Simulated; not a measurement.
Reaction: ZrO2 (SMILES [O]=[Zr]=[O]) → ZrO2 (parent SMILES [O]=[Zr]=[O], triplet)
Each species at its own B3LYP-D3(BJ)/def2-TZVP minimum.

Total energies in hartree. Open shells are spin-unrestricted; no spin-orbit coupling. Cores are frozen in correlated methods (noble-gas shells, and filled d and f shells in the p block). Past Kr the def2 sets carry scalar-relativistic core potentials. The T1 diagnostic of O2Zr ([O]=[Zr]=[O], singlet) reaches 0.037 in the sets run. The T1 diagnostic of O2Zr (parent SMILES [O]=[Zr]=[O], triplet) reaches 0.049 in the sets run. The spin of O2Zr (parent SMILES [O]=[Zr]=[O], triplet) was assumed, and the state is the lowest solution found for it.

```tsv
species	HF/def2-TZVPP	CCSD(T)/def2-TZVPP	HF/def2-QZVPP	CCSD(T)/def2-QZVPP	CCSD(T)/def2-SVP	CCSDT(Q)/def2-SVP
1: ZrO2 (SMILES [O]=[Zr]=[O])	-196.33180	-196.96631	-196.34188	-197.01598	-196.64126	-196.64448
2: ZrO2 (parent SMILES [O]=[Zr]=[O], triplet)	-196.31582	-196.88918	-196.32550	-196.93574	-196.56986	-196.57482
```

### Question
Work out the adiabatic triplet-singlet gap (electronic) in kJ/mol: take Hartree-Fock from def2-QZVPP, extrapolate the CCSD(T) correlation energy as X^-3 (X = 3, 4), and add CCSDT(Q) - CCSD(T) in def2-SVP. 1 hartree = 2625.5 kJ/mol.

### Answer

Species 1: correlation (64·(-0.67410) - 27·(-0.63451))/37 = -0.70299; step -0.00322; E1 = -196.34188 + (-0.70299) + (-0.00322) = -197.04809
Species 2: correlation (64·(-0.61024) - 27·(-0.57336))/37 = -0.63715; step -0.00496; E2 = -196.32550 + (-0.63715) + (-0.00496) = -196.96761
-1·E1 +1·E2 = 0.08048 hartree = 211.3 kJ/mol.
